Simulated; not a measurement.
Values are calculated unless marked as measured or tabulated.
Ionisation ladder of seaborgium, from Sg to Sg3+. Each ion is in the ground configuration listed by NIST, and IE = E(next ion) - E(this ion). Code: a radial shooting solver on a logarithmic mesh with Libxc functionals. Model: scalar-relativistic Kohn-Sham, PBE, spin-polarised, spherical densities, finite nucleus; open shells are filled with parallel spins first (spin-orbit coupling, left out, can overturn this in heavy ions); Fermi nuclear charge, rms radius 5.97 fm (estimated from 0.836 A^(1/3) + 0.57 fm).

species,configuration,E (hartree),"IE, Delta-SCF (eV)",<r> HOMO (bohr),"IE, NIST (eV)",kind,error (eV)
Sg,[Rn] 5f14 6d4 7s2,-40454.4717,8.352,2.32,7.8,semi-emp.,+0.552
Sg+,[Rn] 5f14 6d3 7s2,-40454.1648,16.686,2.14,17.1,semi-emp.,-0.414
Sg2+,[Rn] 5f14 6d3 7s1,-40453.5516,26.627,2.05,25.8,semi-emp.,+0.827
Sg3+,[Rn] 5f14 6d3,-40452.5731,35.400,1.97,35.5,semi-emp.,-0.100

Reference values: NIST Atomic Spectra Database (exp. = measured, semi-emp. = semi-empirical, theory = theoretical value adopted there). The ionisation energy per charge of the ion left behind rises most, in proportion, at Sg2+ ([Rn] 5f14 6d3 7s1), from 8.343 to 8.876 eV. Against the entries that are not theoretical the mean signed error is +1.9 % and the largest +7.1 %. Open shells are spherical and high-spin; term and fine-structure splittings are not resolved. Spin-orbit splitting is averaged out at the scalar-relativistic level.

Cost: 5 timed runs behind this needed 0.3 to 2.9 s of wall time each (median 0.31 s), on one thread (processor not recorded).
